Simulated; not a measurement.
A set of 12 reactions (redistribution), with CCSD(T)/CBS values in kJ/mol:

```csv
reaction,ΔE
`CS[Si]O[SiH3]` + `C=C[SiH2]Cl` → `CS[Si]Cl` + `C=C[SiH2]O[SiH3]`,-0.8
`CN[SiH](C)F` + `CB(C)CO` → `C[SiH](F)CO` + `CNB(C)C`,-49.4
`C[O][SnH]([F])[O]C` + `ClBCCl` → `C[O][SnH]([F])[Cl]` + `COBCCl`,-122.4
`C[S][Ti]([F])([F])[Cl]` + `[F][Zr]([F])([Cl])[SeH]` → `[F][Ti]([F])([Cl])[SeH]` + `C[S][Zr]([F])([F])[Cl]`,9.2
`COBO` + `CO[SiH](O)S` → `COB(O)OC` + `O[SiH2]S`,-9.8
`[CH3][Al]1[CH2][SnH2]1` + `C[O][Hf]([Cl])([N](C)C)[N](C)C` → `[CH2]1[AlH][SnH2]1` + `CC[O][Hf]([Cl])([N](C)C)[N](C)C`,34.1
`COB(S)Cl` + `FC1BO1` → `COB(F)Cl` + `SC1BO1`,-97.9
`CC[BH][AlH][CH3]` + `F[CH2][GeH3]` → `[CH3][AlH][CH2]F` + `CC[BH][GeH3]`,-42.2
`S=C[SiH2]Br` + `OBCCl` → `ClC[SiH2]Br` + `OBC=S`,10.9
`O[SiH2]S[SiH](Cl)Cl` + `C=C[Si](F)(Cl)Cl` → `C=C[SiH](Cl)Cl` + `O[SiH2]S[Si](F)(Cl)Cl`,6.8
`NB(N)S` + `CO[Si]C` → `CB(N)S` + `CO[Si]N`,-46.3
`O[BH][SnH2][F]` + `[SiH3]SCS` → `OBCS[SiH3]` + `[F][SnH2][SH]`,-117.1
```

Computed with an electronic-structure code on PBE0-D4/def2-TZVP structures; ΔE is electronic, products minus reactants. CBS: MP2 limit from def2 TZ/QZ plus the TZ coupled-cluster correction, frozen cores. This one scheme is used for every species. Functionals use def2-TZVPP. B3LYP here is the variant with VWN-RPA as its local correlation; programs differ in this. Elements past krypton have def2 core potentials. For Br, Ge, Hf, Se, Sn, Ti, Zr outer-core shells are correlated without core-valence functions, which leaves a few kJ/mol of doubt a bond. Scalar relativity is left out up to krypton. One conformer a species, not always the lowest. Close contacts that the SMILES don't draw, and that count in the energies: H···Zr 2.61 Å in `C[S][Zr]([F])([F])[Cl]`.

Question: Give the mean, mean absolute and largest difference (level minus CCSD(T)/CBS, kJ/mol) for: PBE-D4, PBE0-D4, B3LYP-D4, ωB97X-V, B2PLYP, r2SCAN, PBE0, HF/def2-TZVPP, MP2/def2-TZVPP, HF/def2-QZVPP, MP2/def2-QZVPP, SCS-MP2/def2-QZVPP, HF/CBS(def2), MP2/CBS(def2). (An estimate is asked.)

Answer: the program gave:
```json
{"level": "PBE-D4", "mean": "1.8", "mean absolute": "3.7", "largest": "13.0"}
{"level": "PBE0-D4", "mean": "0.4", "mean absolute": "2.6", "largest": "7.1"}
{"level": "B3LYP-D4", "mean": "-0.2", "mean absolute": "2.0", "largest": "-6.3"}
{"level": "ωB97X-V", "mean": "0.3", "mean absolute": "2.1", "largest": "7.6"}
{"level": "B2PLYP", "mean": "-0.6", "mean absolute": "1.8", "largest": "4.6"}
{"level": "r2SCAN", "mean": "0.1", "mean absolute": "2.3", "largest": "5.5"}
{"level": "PBE0", "mean": "0.1", "mean absolute": "2.8", "largest": "-6.3"}
{"level": "HF/def2-TZVPP", "mean": "-3.8", "mean absolute": "7.3", "largest": "-29.9"}
{"level": "MP2/def2-TZVPP", "mean": "0.0", "mean absolute": "1.8", "largest": "3.5"}
{"level": "HF/def2-QZVPP", "mean": "-3.9", "mean absolute": "7.6", "largest": "-31.3"}
{"level": "MP2/def2-QZVPP", "mean": "0.0", "mean absolute": "1.8", "largest": "-3.4"}
{"level": "SCS-MP2/def2-QZVPP", "mean": "-0.4", "mean absolute": "1.7", "largest": "-3.8"}
{"level": "HF/CBS(def2)", "mean": "-3.9", "mean absolute": "7.7", "largest": "-31.5"}
{"level": "MP2/CBS(def2)", "mean": "0.0", "mean absolute": "2.0", "largest": "3.8"}
```

The largest T1 diagnostic in the set is 0.025, for `C[S][Ti]([F])([F])[Cl]` (customary mark 0.02).

CCSD(T)/CBS is a level of theory with its own doubt, and the functionals carry their triple-zeta basis error, so these figures describe this set and don't rank the functionals.

Wall-clock times of runs on species here (6 to 28 atoms): PBE-D4/def2-TZVPP single point (48 runs), 0.9 to 18 s each on 2 to 11 threads, plus one NVIDIA H100 GPU for 7 of the runs; B3LYP-D4/def2-TZVPP single point (48 runs), 1.6 to 19 s each on 2 to 11 threads, plus one NVIDIA H100 GPU for 7 of the runs; wB97X-V/def2-TZVPP single point (48 runs), 2.5 to 21 s each on 2 to 11 threads, plus one NVIDIA H100 GPU for 7 of the runs; MP2/def2-QZVPP single point (44 runs), 4.6 to 60 s each on 2 to 11 threads, plus one NVIDIA H100 GPU for 6 of the runs; PBE0-D4/def2-TZVP relaxation (48 runs), 9.5 s to 5.1 min each on 2 to 11 threads, plus one NVIDIA H100 GPU for 8 of the runs; PBE0-D4/def2-TZVP vibrational analysis (35 runs), 42 s to 5.4 min each on 2 to 4 threads, plus one NVIDIA H100 GPU for 2 of the runs. They ran on various AMD EPYC, Arm Neoverse and Intel Xeon processors (where recorded). Some hosts and some GPUs were shared with other jobs. The program was a development build.
